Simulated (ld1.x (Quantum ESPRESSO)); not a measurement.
What the settings do to the TM potential of americium

Base potential:

ld1.x (Quantum ESPRESSO) 7.5 input, shortened:

```
&input
   title='Am', zed=95., rel=1, dft='PBE', iswitch=3,
   config='[Rn] 5f7 6d1 6f-2 7s1 7p0'
 /
 &inputp
   pseudotype=2, tm=.true., lloc=0,
   nlcc=.true., new_core_ps=.true., rcore=0.95
 /
4
6P  2  1   6.00   0.00  1.80  1.80  0.0
6D  3  2   1.00   0.00  4.10  4.10  0.0
6F  4  3  -2.00   0.15  3.20  3.20  0.0
6S  1  0   2.00   0.00  2.10  2.10  0.0
 &test
   configts(1)='6s2 6p6 6d1 7s1 7p0'
 /
```

Occupied shells without a wave of their own: 7s. They enter only through the test configuration that unscreens the potential, and ld1.x also counts them in the model core charge.

All-electron outer shells of the reference configuration (PBE, scalar-relativistic, ld1.x):

```tsv
shell	level (eV)	outermost node (bohr)	outermost maximum (bohr)
5d	-110.79	0.41	0.75
6s	-50.38	0.73	1.26
6p	-22.46	0.83	1.52
7s	-3.76	1.66	3.43
5f	-2.14	0.41	0.96
6d	-1.02	1.01	2.48
7p	-0.96	2.16	5.32
```

Cutoffs, loose and tight: the cutoffs (Ry, on a coarse ladder) from which the occupation-weighted sum of valence levels, in a spherical-Bessel basis at the reference potential, stays within 10 and 1 mRy of its value at 400 Ry. They do not see the model core or the augmentation charge, which bear on the density cutoff. Test errors are all-electron minus pseudo excitation energies from the reference, over the configurations 6s2 6p6 6d0 7s2 7p0; 6s2 6p6 6d0 7s1 7p0; 6s2 6p6 6d0 7s0 7p0; 6s1 6p6 6d0 7s2 7p0; 6s2 6p6 6d0 7s0 7p2; 6s2 6p6 6d0.5 7s1.5 7p0; 6s2 6p6 6d0 7s1.5 7p0. A dash means not determined; rows that change the core or the reference have their own tests. The largest error is taken over the tests solved by every variant that gives reliable tests at all: 6s1 6p6 6d0 7s2 7p0; 6s2 6p6 6d0 7s0 7p0; 6s2 6p6 6d0 7s1 7p0.

With those shells counted twice in exchange and correlation these files are broken, and their errors move erratically; no question is asked of them.

A true bound ghost makes a file unfit for plane-wave use even where its test errors are small: the radial tests pick states by their node count and pass the ghost by. Where a test does run into it, the solver fails or the error is huge.

Cutoffs are not given where the Bessel-basis levels miss the radial ones by over 6 mRy, ghosts where they miss by over 20 mRy; a channel whose overlap is not positive is not tested.

```csv
change,outcome,"cutoff, loose","cutoff, tight",bound ghosts,largest test error (meV)
base,"generated, misses its reference levels by 0.91 eV",50 Ry,70 Ry,f,-7823
reference 6s2 6p6 6d0 7s2 7p0,failed: run_pseudo: Errors in PS-KS equation,–,–,–,–
fully relativistic,"generated, misses its reference levels by 0.89 eV",–,–,"f5/2, f7/2",-7831
wave 6d (bound): rc 4.10 bohr becomes 6d (bound): rc 3.26 bohr,"generated, misses its reference levels by 0.91 eV",50 Ry,70 Ry,f,-7838
"type PAW; waves now 6s (bound): rcut 1.85, rcutus 2.10 bohr; 7s (bound): rcut 1.85, rcutus 2.10 bohr; 6p (bound): rc 1.80 bohr; 7p (bound): rc 1.80 bohr; 6d (bound): rcut 3.55, rcutus 4.10 bohr; 6d channel at 1.8 Ry: rcut 3.55, rcutus 4.10 bohr; 6f channel at 0.15 Ry: rcut 2.80, rcutus 3.20 bohr; 6f channel at 2.2 Ry: rcut 2.80, rcutus 3.20 bohr; local potential all-electron potential smoothed inside 1.70 bohr (lloc = -2); augmentation PSQ, inside the norm-conserving radii",failed: invmat: error in DGETRF,–,–,–,–
wave 6s (bound): rc 2.10 bohr becomes 6s (bound): rc 1.40 bohr,generated,60 Ry,110 Ry,f,-1074
wave 6p (bound): rc 1.80 bohr becomes 6p (bound): rc 1.68 bohr,"generated, misses its reference levels by 0.91 eV",50 Ry,70 Ry,f,-7824
"core [Xe] 4f14 5d10, valence charge 17; reference 5f7 6s2 6p6 6d0 7s2 7p0; waves now 6s (bound): rc 2.40 bohr; 6p (bound): rc 2.85 bohr; 6d (bound): rc 2.70 bohr; 5f (bound): rc 1.20 bohr; local potential all-electron potential smoothed inside 2.65 bohr (lloc = -1); core correction a·sin(br)/r model core, default radius (core density twice the valence density)",failed: run_pseudo: Errors in PS-KS equation,–,–,–,–
functional LDA (PZ),failed: run_pseudo: Errors in PS-KS equation,–,–,–,–
```

Cost: 9 timed runs behind this (4 unconverged or failed) lasted 0.25 to 6 s of wall time each (median 3.1 s), on one thread (processor not recorded).
